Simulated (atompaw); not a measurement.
## Pseudopotential generation for sulfur (S): PAW (atompaw), PBEsol, scalar-relativistic.

Input for atompaw 4.2.0.5:

```
S 16
GGA-PBESOL scalarrelativistic loggrid 1500 logderivrange -19 5 601
3 3 0 0 0 0
3 1 2.5
0 0 0
c
v
v
v
v
1
0.90 0.75 0.65 0.65
n
n
modrrkj vanderbiltortho sinc
2 -0.5 troulliermartins
0.60
0.90
0.60
0.90
PWSCFOUT
UPFDX 0.0125d0 UPFXMIN -7.d0 UPFZMESH 16.d0
END
```

Command:

```bash
atompaw < S.input > S.log
```

Output (summary file):

```
Completed calculations for S (AE)

 Exchange-correlation type: GGA, Perdew-Burke-Ernzerhof modified (PBEsol)

 Radial integration grid is logarithmic
 r0 =   4.9965115E-04 h =   7.9944185E-03   n =      1500 rmax =   8.0000000E+01

 Scalar relativistic calculation

 AEatom converged in  21 iterations
   nz     =  16.00
   delta  =       9.870859008436E-18

 All Electron Orbital energies:
  n  l      occupancy      energy
  1  0      2.0000000E+00 -1.7791495E+02
  2  0      2.0000000E+00 -1.6882216E+01
  3  0      2.0000000E+00 -2.4465518E+00
  2  1      6.0000000E+00 -1.2848888E+01
  3  1      2.5000000E+00 -1.6310080E+00

 Total energy
   Total                    :     -795.23459492747543

 ---
 Completed calculations for S (SC)

 Exchange-correlation type: GGA, Perdew-Burke-Ernzerhof modified (PBEsol)

 Radial integration grid is logarithmic
 r0 =   4.9965115E-04 h =   7.9944185E-03   n =      1500 rmax =   8.0000000E+01

 Scalar relativistic calculation

 SCatom converged in   1 iterations
   nz     =  16.00
   delta  =       4.684500355695E-17

 Valence Electron Orbital energies:
  n  l      occupancy      energy
   2  0      2.0000000E+00 -1.6882216E+01
   3  0      2.0000000E+00 -2.4465518E+00
   2  1      6.0000000E+00 -1.2848888E+01
   3  1      2.5000000E+00 -1.6310080E+00

 Total energy
   Total                    :     -795.23459492830534
   Valence                  :     -320.84110223837303

 PAW parameters:
       lmax =            1
         rc =   0.90177539403766782
        irc =          939
   rc_shape =   0.75023163305267959
    rc_vloc =   0.64961468211823681
    rc_core =   0.64961468211823681
   Vloc: Norm-conserving Troullier-Martins with l= 2;e=  -5.0000E-01
   Projector type: modified RKKJ projectors + Vanderbilt ortho.
   Sinc^2 compensation charge shape zeroed at   7.5023E-01

 Number of basis functions     4
 No.   n  nodes  l      Energy         Cp coeff         Occ
  1    2    1    0   -0.1688222E+02 -0.2488206E+00  0.2000000E+01
  2    3    2    0   -0.2446552E+01 -0.4584236E+01  0.2000000E+01
  3    2    0    1   -0.1284889E+02  0.5859119E-01  0.6000000E+01
  4    3    1    1   -0.1631008E+01 -0.7823037E+01  0.2500000E+01

 Eigenvalues of overlap operator (in the basis of projectors):
    1        7.49335775E-01
    2        1.20832580E+00
    3        1.82652959E+02
    4        1.42304816E+03

 Orbital leakage outside PAW augmentation regions
   orb  is_core?  %out_of_sphere
   1 0    T           0.00
   2 0    F           3.82
   3 0    F          91.57
   2 1    F           3.93
   3 1    F          93.50

 Summary of PAW energies
   Total valence energy     :   -320.84692978308465
   Smooth energy            :    144.61208362575849
   One center               :   -465.45901340884313
   Smooth kinetic           :    132.49258739429152
   Vloc energy              :    -53.02806162272910
   Smooth exch-corr         :    -20.91712160772103
   One-center xc            :    -27.69358748429378
```

The run took about 1.3 s on one core of a shared server CPU.
